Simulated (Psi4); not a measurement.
Someone meant to run WB97X/cc-pVDZ (Psi4 1.11) on F3Ti (SMILES [F][Ti+]([F])[F]), charge +1, singlet, at a GFN2-xTB geometry (such geometries of metal compounds can be far from the true shape) (the multiplicity is a formal guess).

Psi4 was given this input:
```
memory 2 GB

molecule {
1 1
Ti   -0,08475058    0.13199495    0.30332753
F    -1.23144221   -0.97339114   -0.23374291
F     0.04876556    1.32289758   -0.87529417
F     1.38984472   -0.67216075    0.36756977
}

set {
  basis cc-pvdz
}

energy('wb97x')
print_variables()
```

Output, abridged:

```
Traceback (most recent call last):
  File "psi4", line 375, in <module>
  File "<string>", line 15, in <module>
  File "site-packages/psi4/driver/molutil.py", line 285, in geometry
  File "site-packages/qcelemental/molparse/from_string.py", line 263, in from_string
  File "site-packages/qcelemental/molparse/from_string.py", line 243, in from_string
  File "site-packages/qcelemental/molparse/from_string.py", line 190, in parse_as_xyz_ish

qcelemental.exceptions.MoleculeFormatError: Unprocessable Molecule remnants under [psi4, xyz, xyz+, psi4+]:
1 1

Printing out the relevant lines from the Psithon --> Python processed input file:
    from psi4.driver.wrapper_database import database, db, DB_RGT, DB_RXN
    from psi4.driver.wrapper_autofrag import auto_fragments
    psi4_io = core.IOManager.shared_object()
    core.set_memory_bytes(2000000000)

--> geometry("""
    1 1
    Ti   -0,08475058    0.13199495    0.30332753
    F    -1.23144221   -0.97339114   -0.23374291
    F     0.04876556    1.32289758   -0.87529417
    F     1.38984472   -0.67216075    0.36756977

!------------------------------------------------------------------!
!                                                                  !
!  Unprocessable Molecule remnants under [psi4, xyz, xyz+, psi4+]: !
! 1 1                                                              !
!                                                                  !
!------------------------------------------------------------------!
```

Q: Find the mistake and give the fix.

A: A coordinate of atom 1 has a decimal comma. The program stops before any SCF cycle: `qcelemental.exceptions.MoleculeFormatError: Unprocessable Molecule remnants under [psi4, xyz, xyz+, psi4+]:`. Mend: use a decimal point.
```diff
 1 1
-Ti   -0,08475058    0.13199495    0.30332753
+Ti   -0.08475058    0.13199495    0.30332753
```
The mended run converges to -1148.81181 Eh.
